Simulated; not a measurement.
The numbers below are computed, except where a source is named.
Es3+, configuration [Rn] 5f(up 7, down 3).

Level of theory: scalar-relativistic Kohn-Sham, r2SCAN, spin-polarised, spherical densities, finite nucleus; meta-GGA in the generalised Kohn-Sham scheme; Fermi nuclear charge, rms radius 5.85 fm (estimated from 0.836 A^(1/3) + 0.57 fm) (a radial shooting solver on a logarithmic mesh with Libxc functionals).

Energy parts (eV):
total: -919663.48
kinetic: 1117690.20
electron-nucleus: -2358601.80
Hartree: 335926.33
exchange-correlation: -14678.22

Orbitals (lengths in bohr, moments of r in powers of bohr; <r^-3> diverges for s and p1/2; r(max) is where P^2 peaks):
[
 {"orbital": "1s up", "occ.": "1", "eigenvalue (eV)": "-139166.3", "<r^4>": "1.313e-07", "<r^2>": "0.0002114", "r(max)": "0.007063", "<r^-3>": "-"},
 {"orbital": "1s down", "occ.": "1", "eigenvalue (eV)": "-139166.3", "<r^4>": "1.313e-07", "<r^2>": "0.0002114", "r(max)": "0.007063", "<r^-3>": "-"},
 {"orbital": "2s up", "occ.": "1", "eigenvalue (eV)": "-26845.08", "<r^4>": "0.00001729", "<r^2>": "0.003124", "r(max)": "0.04295", "<r^-3>": "-"},
 {"orbital": "2s down", "occ.": "1", "eigenvalue (eV)": "-26845.08", "<r^4>": "0.00001729", "<r^2>": "0.003124", "r(max)": "0.04295", "<r^-3>": "-"},
 {"orbital": "2p up", "occ.": "3", "eigenvalue (eV)": "-21682.04", "<r^4>": "0.00001709", "<r^2>": "0.002917", "r(max)": "0.03756", "<r^-3>": "65370"},
 {"orbital": "2p down", "occ.": "3", "eigenvalue (eV)": "-21682.03", "<r^4>": "0.00001709", "<r^2>": "0.002917", "r(max)": "0.03756", "<r^-3>": "65370"},
 {"orbital": "3s up", "occ.": "1", "eigenvalue (eV)": "-6972.827", "<r^4>": "0.0006069", "<r^2>": "0.02003", "r(max)": "0.1222", "<r^-3>": "-"},
 {"orbital": "3s down", "occ.": "1", "eigenvalue (eV)": "-6972.005", "<r^4>": "0.0006068", "<r^2>": "0.02003", "r(max)": "0.1222", "<r^-3>": "-"},
 {"orbital": "3p up", "occ.": "3", "eigenvalue (eV)": "-5559.523", "<r^4>": "0.0007704", "<r^2>": "0.02218", "r(max)": "0.1268", "<r^-3>": "16360"},
 {"orbital": "3p down", "occ.": "3", "eigenvalue (eV)": "-5558.646", "<r^4>": "0.0007703", "<r^2>": "0.02217", "r(max)": "0.1268", "<r^-3>": "16360"},
 {"orbital": "3d up", "occ.": "5", "eigenvalue (eV)": "-4465.647", "<r^4>": "0.0006030", "<r^2>": "0.01862", "r(max)": "0.1042", "<r^-3>": "1684"},
 {"orbital": "3d down", "occ.": "5", "eigenvalue (eV)": "-4464.976", "<r^4>": "0.0006029", "<r^2>": "0.01862", "r(max)": "0.1042", "<r^-3>": "1685"},
 {"orbital": "4s up", "occ.": "1", "eigenvalue (eV)": "-1880.887", "<r^4>": "0.01179", "<r^2>": "0.09095", "r(max)": "0.2712", "<r^-3>": "-"},
 {"orbital": "4s down", "occ.": "1", "eigenvalue (eV)": "-1880.518", "<r^4>": "0.01180", "<r^2>": "0.09098", "r(max)": "0.2712", "<r^-3>": "-"},
 {"orbital": "4p up", "occ.": "3", "eigenvalue (eV)": "-1419.277", "<r^4>": "0.01702", "<r^2>": "0.1083", "r(max)": "0.2933", "<r^-3>": "4475"},
 {"orbital": "4p down", "occ.": "3", "eigenvalue (eV)": "-1419.061", "<r^4>": "0.01702", "<r^2>": "0.1083", "r(max)": "0.2933", "<r^-3>": "4472"},
 {"orbital": "4d up", "occ.": "5", "eigenvalue (eV)": "-1000.483", "<r^4>": "0.02101", "<r^2>": "0.1173", "r(max)": "0.2958", "<r^-3>": "426.7"},
 {"orbital": "4d down", "occ.": "5", "eigenvalue (eV)": "-1000.198", "<r^4>": "0.02100", "<r^2>": "0.1173", "r(max)": "0.2959", "<r^-3>": "426.5"},
 {"orbital": "4f up", "occ.": "7", "eigenvalue (eV)": "-575.0900", "<r^4>": "0.02171", "<r^2>": "0.1118", "r(max)": "0.2540", "<r^-3>": "97.91"},
 {"orbital": "4f down", "occ.": "7", "eigenvalue (eV)": "-574.4294", "<r^4>": "0.02166", "<r^2>": "0.1117", "r(max)": "0.2541", "<r^-3>": "97.86"},
 {"orbital": "5s up", "occ.": "1", "eigenvalue (eV)": "-455.1178", "<r^4>": "0.1975", "<r^2>": "0.3763", "r(max)": "0.5549", "<r^-3>": "-"},
 {"orbital": "5s down", "occ.": "1", "eigenvalue (eV)": "-452.9207", "<r^4>": "0.1957", "<r^2>": "0.3746", "r(max)": "0.5540", "<r^-3>": "-"},
 {"orbital": "5p up", "occ.": "3", "eigenvalue (eV)": "-308.8081", "<r^4>": "0.3316", "<r^2>": "0.4832", "r(max)": "0.6198", "<r^-3>": "1125"},
 {"orbital": "5p down", "occ.": "3", "eigenvalue (eV)": "-305.7739", "<r^4>": "0.3288", "<r^2>": "0.4809", "r(max)": "0.6185", "<r^-3>": "1135"},
 {"orbital": "5d up", "occ.": "5", "eigenvalue (eV)": "-165.9957", "<r^4>": "0.6365", "<r^2>": "0.6512", "r(max)": "0.6908", "<r^-3>": "90.67"},
 {"orbital": "5d down", "occ.": "5", "eigenvalue (eV)": "-162.4204", "<r^4>": "0.6365", "<r^2>": "0.6499", "r(max)": "0.6891", "<r^-3>": "91.45"},
 {"orbital": "5f up", "occ.": "7", "eigenvalue (eV)": "-35.2675", "<r^4>": "3.868", "<r^2>": "1.400", "r(max)": "0.8390", "<r^-3>": "11.34"},
 {"orbital": "5f down", "occ.": "3", "eigenvalue (eV)": "-31.9682", "<r^4>": "4.445", "<r^2>": "1.473", "r(max)": "0.8403", "<r^-3>": "11.08"},
 {"orbital": "6s up", "occ.": "1", "eigenvalue (eV)": "-89.3546", "<r^4>": "4.526", "<r^2>": "1.780", "r(max)": "1.160", "<r^-3>": "-"},
 {"orbital": "6s down", "occ.": "1", "eigenvalue (eV)": "-86.7323", "<r^4>": "4.739", "<r^2>": "1.817", "r(max)": "1.165", "<r^-3>": "-"},
 {"orbital": "6p up", "occ.": "3", "eigenvalue (eV)": "-53.7859", "<r^4>": "10.89", "<r^2>": "2.724", "r(max)": "1.396", "<r^-3>": "185.0"},
 {"orbital": "6p down", "occ.": "3", "eigenvalue (eV)": "-52.1377", "<r^4>": "11.53", "<r^2>": "2.799", "r(max)": "1.408", "<r^-3>": "176.4"}
]

The highest occupied level is 5f down at -31.968 eV. For comparison, the ionisation energy in NIST's Atomic Spectra Database is 38.8 eV (semi-empirical). In exact Kohn-Sham theory the highest level is minus the ionisation energy, but local and semilocal functionals leave it too shallow, through self-interaction and a potential that decays too fast; potentials with the right tail come closer. The density falls to 0.001 e/bohr^3 at r = 3.32 bohr. The spin density at the nucleus is -8.3 e/bohr^3 (1s 0.1, 2s -1.8, 3s -31.7, 4s 40.8, 5s -115.5, 6s 99.7).

Beside tabulated values, note that scalar-relativistic runs lack spin-orbit coupling.

The run behind this took 0.42 s on one thread (processor not recorded).
